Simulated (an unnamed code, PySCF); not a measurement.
Compounds of Si with 4 ligands, in which OH is traded for H. Quantity: proton affinity at O, 298 K, in kcal/mol. Structures are relaxed separately at B3LYP-D3(BJ)/def2-TZVP in the unnamed code, one conformer each, not searched for the lowest. Frequencies are from the unnamed code or PySCF. Correlated levels leave the core frozen unless marked. No spin-orbit coupling. Non-relativistic. CBS marks a two-point X^-3 extrapolation of the correlation energy; Hartree-Fock from the larger set. The bracket is a focal-point correction in the basis named. Rows marked 298 K are enthalpies with B3LYP-D3(BJ) harmonic zero-point and thermal terms. The first level has limits of its own.

```
n(H)                    species (SMILES)  RI-MP2/CBS(cc-pV(T+d)Z,cc-pV(Q+d)Z)+[CCSD(T)-MP2]/cc-pV(T+d)Z (unnamed code)  PBE/def2-TZVPD (unnamed code)  PBE0-D4/def2-TZVPD (unnamed code + dftd4)
----  ----------------------------------  ----------------------------------------------------------------------  -----------------------  -----------------------------------
0     O[Si](O)(O)O, to O[Si](O)(O)[OH2+]                                                                   186.1                    185.6                                187.2
1         O[SiH](O)O, to O[SiH](O)[OH2+]                                                                   183.2                    182.5                                183.9
2             O[SiH2]O, to O[SiH2][OH2+]                                                                       ?                        ?                                    ?
3               O[SiH3], to [OH2+][SiH3]                                                                   177.9                    176.8                                178.1
```

Fit a straight line through the known rows at each level by least squares, predict the withheld row (n(H) = 2), and compare with the run.


- The known rows have mean n(H) = 1.33333 and Σ(n(H) - mean)² = 4.6667.
- RI-MP2/CBS(cc-pV(T+d)Z,cc-pV(Q+d)Z)+[CCSD(T)-MP2]/cc-pV(T+d)Z: mean 182.400, Σ(n(H) - mean)(y - mean) = -12.700, slope -2.721 kcal/mol a step; the line gives 182.400 + (-2.721)×(2 - 1.33333) = 180.6; the run gives 180.6, +0.0 from the line, whose largest residual on the known rows is 0.1.
- PBE/def2-TZVPD: mean 181.633, Σ(n(H) - mean)(y - mean) = -13.633, slope -2.921 kcal/mol a step; the line gives 181.633 + (-2.921)×(2 - 1.33333) = 179.7; the run gives 180.0, +0.3 from the line, whose largest residual on the known rows is 0.1.
- PBE0-D4/def2-TZVPD: mean 183.067, Σ(n(H) - mean)(y - mean) = -14.067, slope -3.014 kcal/mol a step; the line gives 183.067 + (-3.014)×(2 - 1.33333) = 181.1; the run gives 181.3, +0.2 from the line, whose largest residual on the known rows is 0.2.
- PBE minus the first level along the series: -0.5, -0.7, -0.6, -1.1 kcal/mol.
